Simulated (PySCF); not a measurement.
A side-by-side comparison of computed properties.

First species: C₃H₁₄N₂OSi₃.
Bonds: Si1–O2, O2–Si3, Si3–C4, C4–Si5, Si5–N6, N6–C7, C7–C8, C8–N9, Si5–N9. Hydrogens: H10, H11, H12 on Si1; H13, H14 on Si3; H15, H16 on C4; H17 on Si5; H18 on N6; H19, H20 on C7; H21, H22 on C8; H23 on N9.

Second species: C₅H₆O₄Si.
SMILES: `C=C[Si]1(C)OC(=O)C(=O)O1`

Levels: PBE0/pcSseg-1 for HOMO energy, LUMO energy and HOMO–LUMO gap. Geometries: GFN2-xTB. Each structure is a single optimised conformer of the isolated species, non-relativistic unless stated. Electronic properties by PySCF.

The conformers computed, where there is a choice (atom-mapped SMILES and torsion angles):
- `[CH2:1]=[CH:2][Si:3]1([CH3:4])[O:5][C:6](=[O:7])[C:8](=[O:9])[O:10]1`: C1–C2–Si3–C4 132°

The conformers of `[SiH3]O[SiH2]C[SiH]1NCCN1` aren't listed.

Values for the first species:

- HOMO energy: -6.36 eV
- LUMO energy: 0.13 eV
- HOMO–LUMO gap: 6.49 eV

**Question.** Estimate the same properties for the second species, and the change in each.

**Answer.** 
| property | first | second | second less first |
| --- | --- | --- | --- |
| HOMO energy | -6.36 eV | -8.21 eV | -1.85 eV |
| LUMO energy | 0.13 eV | -1.93 eV | -2.06 eV |
| HOMO–LUMO gap | 6.49 eV | 6.28 eV | -0.21 eV |

Run times: of two timed runs behind this (PBE0/pcSseg-1 NMR shielding; inputs of 16 to 23 atoms), the shorter took 45 s of wall time and the longer 64 s, on one thread of Arm Neoverse V1 (where recorded). Some hosts were shared with other jobs, which can slow a run.
